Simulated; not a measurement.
All-electron atom: the seaborgium ion Sg12+ in [Rn] 5f8. Method: Dirac Kohn-Sham, PBE, spin-unpolarised, spherical densities, point nucleus; open shells are shared between the two j in proportion to 2j + 1; computed with a radial shooting solver on a logarithmic mesh with Libxc functionals.

Spin-orbit splittings of the eigenvalues, e(l+1/2) - e(l-1/2), with zeta = 2 splitting/(2l+1) and mean radii in bohr:

shell  occ.  splitting (eV)  zeta (eV)  <r> j=l-1/2  <r> j=l+1/2
2p        6            7995       5330      0.03519      0.04758
3p        6            1910       1273       0.1092       0.1313
3d       10           346.6      138.7       0.1122       0.1184
4p        6           532.7      355.1       0.2486       0.2896
4d       10           90.47      36.19       0.2818       0.2930
4f       14               ?          ?       0.2733       0.2786
5p        6           148.2      98.79       0.5143       0.5939
5d       10           22.22      8.888       0.6316       0.6554
5f        8           4.672      1.335       0.7575       0.7708
6p        6           37.26      24.84        1.050        1.202

Estimate the 4f splitting.

Answer. 26.01 eV (zeta = 7.433 eV).

The run behind this needed 0.28 s on one thread (processor not recorded).
